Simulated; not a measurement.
Basis-set extrapolation for `CB(C)CO` (PBE0-D4/def2-TZVP geometry, frozen core, the Gaussian-basis code of the program). Multiplicity 1, RHF reference.

```tsv
	def2-TZVPP	def2-QZVPP
HF	-218.479162	-218.489675
MP2 correlation	-0.870886	-0.930240
CCSD(T) correlation	-0.954917	not run
```

Energies in hartree. Use E(X) = E(∞) + A·exp(−7.88·√X) for Hartree–Fock and E(X) = E(∞) + B·X^(−2.97) for correlation, with X = 3 and 4, and add CCSD(T) minus MP2 of the smaller set to the MP2 limit.

Problem. What is the CCSD(T) energy at the basis-set limit?

Solution. HF limit: -218.489675 + (-0.010513) × 0.13774 = -218.49112. MP2 limit: -0.930240 + (-0.059354) × 0.74074 = -0.97421. Higher-order term: -0.954917 − (-0.870886) = -0.08403. Total: -219.54936 hartree, 3.14 eV below CCSD(T)/def2-TZVPP.

Wall-clock times of runs on this molecule (14 atoms): PBE0-D4/def2-TZVPP single point, 4.8 s; CCSD(T)/def2-TZVPP single point, 6.5 min. They ran on 4 threads of Arm Neoverse N1. The hosts were shared with other jobs. The program was a development build.
